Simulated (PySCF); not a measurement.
A series of derivatives of F[SiH2][SiH2]P

Parent skeleton `[F:1][SiH2:2][SiH2:3][PH2:4]`; one hydrogen on atom 2 is replaced by X. Hydrogens on one atom are averaged.

PySCF 2.14 calculation with shieldings: GIAO PBE0/pcSseg-1 and geometry from GFN2-xTB; averaged over atoms made equivalent by symmetry, fast rotation or ring inversion, non-relativistic Hamiltonian, single conformer, no solvent model.

Chemical shifts δ = σref − σ; 19F (σref 170.95) vs CFCl3; 29Si (σref 349.16), 1H (σref 31.72) against TMS; 31P (σref 318.38) against H3PO4, all at this level.

Known members:
| X | F1 | Si2 | Si3 | P4 | H(Si2) | H(Si3) | H(P4) |
| --- | --- | --- | --- | --- | --- | --- | --- |
| Ph | -233.2 | 11.2 | -96.0 | -313.2 | 6.26 | 4.24 | 1.01 |
| tBu | -227.2 | 35.8 | -100.8 | -312.8 | 5.45 | 4.21 | 1.05 |
| PH2 | -245.4 | 38.2 | -87.9 | -310.9 | 6.06 | 3.86 | 1.26 |
| cPr | -221.5 | 31.3 | -97.3 | -317.6 | 5.03 | 3.85 | 1.21 |
| allyl | -226.7 | 34.1 | -99.5 | -317.2 | 5.86 | 4.18 | 0.97 |

Four more derivatives gave (δ, ppm):
| compound | F1 | Si2 | Si3 | P4 | H(Si2) | H(Si3) | H(P4) |
| --- | --- | --- | --- | --- | --- | --- | --- |
| 1 | -228.7 | 28.6 | -93.3 | -315.8 | 5.76 | 4.27 | 1.14 |
| 2 | -233.6 | 32.4 | -105.3 | -321.8 | 5.53 | 3.85 | 1.09 |
| 3 | -156.8 | 15.4 | -99.4 | -324.0 | 5.55 | 3.73 | 1.32 |
| 4 | -226.1 | 18.5 | -97.0 | -317.4 | 5.83 | 4.21 | 0.92 |

Their substituents are CH2F, F, iPr, isopropenyl. Which is which?

Results:

1: X = CH2F (FC[Si@H](F)[SiH2]P); 2: X = iPr (CC(C)[Si@H](F)[SiH2]P); 3: X = F (F[SiH](F)[SiH2]P); 4: X = isopropenyl (C=C(C)[Si@H](F)[SiH2]P).

Unscaled 19F shifts against computed CFCl3 carry errors that often reach 10 to 50 ppm. Experimental scales use liquid or dissolved standards, which lie at an offset from isolated H3PO4.

Cost: 9 timed runs behind this (PBE0/pcSseg-1 NMR shielding; inputs of 10 to 22 atoms) took 10 s to 1.7 min of wall time each (median 29 s), on one thread of various Arm Neoverse and Intel Xeon processors. The hosts were shared, so the times are rough.
